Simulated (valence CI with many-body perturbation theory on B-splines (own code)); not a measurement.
Energy levels of Sg73+

Level of theory: configuration interaction combined with many-body perturbation theory (CI+MBPT): five valence electrons over a frozen Dirac-Fock core [Ar] 3d10, radial functions for each j: 11 s, 11 p, 10 d, 8 f, 5 g, 2 h, with the one-electron correlation potential Σ1 (screened to all orders), the two-electron term Σ2, the three-electron term Σ3, Breit, model QED; selected single and double excitations, second order for the rest, scaled by the run's own slope (own B-spline code, finite nucleus).

No measured spectrum was set against this ion. As an estimate, large intervals hold to a few tenths of a per cent, small ones and those within an open d or f shell to about a per cent. Among the levels kept, up to 2200 cm⁻¹ of a level comes from second order outside the variational space, and about a tenth of that is noise between levels of different J, which matters for small intervals.

Levels 46 to 90 of 190, with energies above the lowest level, (4s^2 4p1/2^2 4p3/2) J=3/2. "Leading %" is the weight of the configuration and term that name the level; weights of strongly mixed levels are sums over their largest components and can fall short, so below about 35 % the name and the second component can differ from the true leading terms, or belong to a minority configuration. In the jj column 3d3/2^4 stands for four electrons in 3d with j = 3/2. Lifetimes count E1, E2, E3, M1 and M2 decay at the calculated energies, and are blank where another channel may lead or the interval is too uncertain; long ones can be off by a factor of two.

| No. | Configuration | Term | J | E (× 10³ cm⁻¹) | Leading % | g | Lifetime | Leading jj |
| --- | --- | --- | --- | --- | --- | --- | --- | --- |
| 46 | 4s2 4p 4d2 | 2D° | 5/2 | 10999 | 21 | 1.031 | 519 fs | 4s^2 4p1/2 4d3/2 4d5/2 (88 %) |
| 47 | 4s2 4p 4d2 | 2H° | 9/2 | 11006 | 44 | 0.992 | 2.39 ps | 4s^2 4p1/2 4d3/2 4d5/2 (76 %) |
| 48 | 4s2 4p 4d2 | 4D° | 3/2 | 11037 | 28 | 1.160 | 646 fs | 4s^2 4p1/2 4d3/2 4d5/2 (70 %) |
| 49 | 4s2 4p3 | 2P° | 3/2 | 11057 | 36 | 1.265 | 1.79 ps | 4s^2 4p3/2^3 (71 %) |
| 50 | 4s2 4p 4d2 | 4P° | 1/2 | 11062 | 49 | 1.775 | 504 fs | 4s^2 4p1/2 4d3/2 4d5/2 (99 %) |
| 51 | 4s2 4p2 4f | 4G° | 5/2 | 11188 | 39 | 0.931 | 428 fs | 4s^2 4p1/2 4p3/2 4f5/2 (84 %) |
| 52 | 4s2 4p2 4f | 2G° | 7/2 | 11189 | 40 | 0.948 | 274 fs | 4s^2 4p1/2 4p3/2 4f5/2 (82 %) |
| 53 | 4s2 4p2 4f | 2G° | 7/2 | 11200 | 24 | 1.066 | 62.3 fs | 4s^2 4p1/2 4p3/2 4f5/2 (54 %) |
| 54 | 4s2 4p2 4f | 4F° | 3/2 | 11211 | 71 | 0.556 | 632 fs | 4s^2 4p1/2 4p3/2 4f5/2 (96 %) |
| 55 | 4s2 4p2 4f | 2F° | 5/2 | 11222 | 33 | 1.012 | 65.6 fs | 4s^2 4p1/2 4p3/2 4f5/2 (56 %) |
| 56 | 4s2 4p2 4f | 2D° | 3/2 | 11315 | 19 | 1.163 | 46.1 fs | 4s^2 4p1/2 4d3/2 4d5/2 (59 %) |
| 57 | 4s2 4p2 4f | 2H° | 9/2 | 11323 | 40 | 1.016 | 366 fs | 4s^2 4p1/2 4p3/2 4f5/2 (73 %) |
| 58 | 4s2 4p2 4f | 2F° | 5/2 | 11340 | 24 | 1.079 | 51.9 fs | 4s^2 4p1/2 4d3/2 4d5/2 (47 %) |
| 59 | 4s2 4p2 4f | 2P° | 1/2 | 11355 | 64 | 0.428 | 811 fs | 4s^2 4p1/2 4p3/2 4f5/2 (99 %) |
| 60 | 4s2 4p2 4f | 2D° | 3/2 | 11362 | 30 | 1.125 | 73.1 fs | 4s^2 4p1/2 4p3/2 4f5/2 (58 %) |
| 61 | 4s2 4p2 4f | 4D° | 7/2 | 11413 | 19 | 1.136 | 68.9 fs | 4s^2 4p1/2 4p3/2 4f5/2 (40 %) |
| 62 | 4s 4p2 4d2 | 4F | 3/2 | 11442 | 44 | 0.501 | 4.17 ps | 4s 4p1/2^2 4d3/2^2 (99 %) |
| 63 | 4s 4p2 4d2 | 4F | 5/2 | 11517 | 22 | 1.044 | 3.75 ps | 4s 4p1/2^2 4d3/2^2 (98 %) |
| 64 | 4s2 4p2 4f | 4F° | 9/2 | 11536 | 44 | 1.225 | 1.19 ps | 4s^2 4p1/2 4p3/2 4f7/2 (98 %) |
| 65 | 4s2 4p2 4f | 2G° | 7/2 | 11558 | 40 | 1.120 | 370 fs | 4s^2 4p1/2 4p3/2 4f7/2 (82 %) |
| 66 | 4s2 4p2 4f | 2D° | 5/2 | 11563 | 45 | 1.195 | 1.32 ps | 4s^2 4p1/2 4p3/2 4f7/2 (98 %) |
| 67 | 4s2 4p2 4f | 2H° | 11/2 | 11592 | 65 | 1.142 | 1.44 ps | 4s^2 4p1/2 4p3/2 4f7/2 (100 %) |
| 68 | 4s2 4p2 4f | 2F° | 7/2 | 11594 | 71 | 1.142 | 1.10 ps | 4s^2 4p1/2 4p3/2 4f7/2 (92 %) |
| 69 | 4s2 4p2 4f | 2G° | 9/2 | 11605 | 67 | 1.110 | 1.48 ps | 4s^2 4p1/2 4p3/2 4f7/2 (91 %) |
| 70 | 4s 4p2 4d2 | 4P | 1/2 | 11616 | 43 | 2.147 | 3.50 ps | 4s 4p1/2^2 4d3/2^2 (98 %) |
| 71 | 4s2 4p2 4f | 2F° | 5/2 | 11676 | 48 | 0.989 | 906 fs | 4s^2 4p1/2 4p3/2 4f7/2 (96 %) |
| 72 | 4s2 4p2 4f | 2P° | 3/2 | 11691 | 52 | 1.120 | 1.21 ps | 4s^2 4p1/2 4p3/2 4f7/2 (96 %) |
| 73 | 4s2 4p 4d2 | 4D° | 7/2 | 12216 | 37 | 1.232 | 242 fs | 4s^2 4p1/2 4d5/2^2 (93 %) |
| 74 | 4s2 4p 4d2 | 2G° | 9/2 | 12236 | 35 | 1.118 | 292 fs | 4s^2 4p1/2 4d5/2^2 (95 %) |
| 75 | 4s2 4p 4d2 | 2P° | 3/2 | 12249 | 29 | 1.296 | 269 fs | 4s^2 4p1/2 4d5/2^2 (96 %) |
| 76 | 4s2 4p 4d2 | 2F° | 5/2 | 12262 | 39 | 1.080 | 297 fs | 4s^2 4p1/2 4d5/2^2 (97 %) |
| 77 | 4s2 4p 4d2 | 2P° | 1/2 | 12371 | 69 | 0.649 | 285 fs | 4s^2 4p1/2 4d5/2^2 (98 %) |
| 78 | 4s 4p4 | 4P | 3/2 | 12507 | 77 | 1.542 | 106 fs | 4s 4p1/2 4p3/2^3 (93 %) |
| 79 | 4s 4p2 4d2 | 4F | 7/2 | 12539 | 24 | 1.172 | 1.07 ps | 4s 4p1/2^2 4d3/2 4d5/2 (85 %) |
| 80 | 4s 4p2 4d2 | 4F | 5/2 | 12559 | 14 | 1.185 | 677 fs | 4s 4p1/2^2 4d3/2 4d5/2 (84 %) |
| 81 | 4s 4p2 4d2 | 2G | 9/2 | 12585 | 18 | 1.147 | 2.41 ps | 4s 4p1/2^2 4d3/2 4d5/2 (71 %) |
| 82 | 4s 4p2 4d2 | 4P | 3/2 | 12603 | 27 | 1.517 | 606 fs | 4s 4p1/2^2 4d3/2 4d5/2 (95 %) |
| 83 | 4s 4p4 | 2D | 5/2 | 12624 | 58 | 1.290 | 108 fs | 4s 4p1/2 4p3/2^3 (84 %) |
| 84 | 4s 4p2 4d2 | 2G | 7/2 | 12659 | 16 | 0.959 | 490 fs | 4s 4p1/2^2 4d3/2 4d5/2 (78 %) |
| 85 | 4s 4p2 4d2 | 2F | 5/2 | 12690 | 25 | 1.073 | 492 fs | 4s 4p1/2^2 4d3/2 4d5/2 (90 %) |
| 86 | 4s 4p2 4d2 | 2P | 3/2 | 12705 | 9 | 1.060 | 317 fs | 4s 4p1/2^2 4d3/2 4d5/2 (58 %) |
| 87 | 4s 4p3 4f | 4F | 7/2 | 12753 | 25 | 1.130 | 402 fs | 4s 4p1/2^2 4p3/2 4f5/2 (84 %) |
| 88 | 4s 4p4 | 2P | 1/2 | 12758 | 32 | 0.706 | 78.3 fs | 4s 4p1/2 4p3/2^3 (48 %) |
| 89 | 4s 4p3 4f | 4F | 5/2 | 12766 | 19 | 1.038 | 344 fs | 4s 4p1/2^2 4p3/2 4f5/2 (80 %) |
| 90 | 4s 4p4 | 2P | 3/2 | 12772 | 23 | 1.049 | 73.5 fs | 4s 4p1/2 4p3/2^3 (50 %) |

Where two levels of one J and parity lie close, their mixing, g and order are uncertain.

The run behind this took 5.1 min of wall time on one thread of Arm Neoverse V1. The host was shared, so the time is rough.
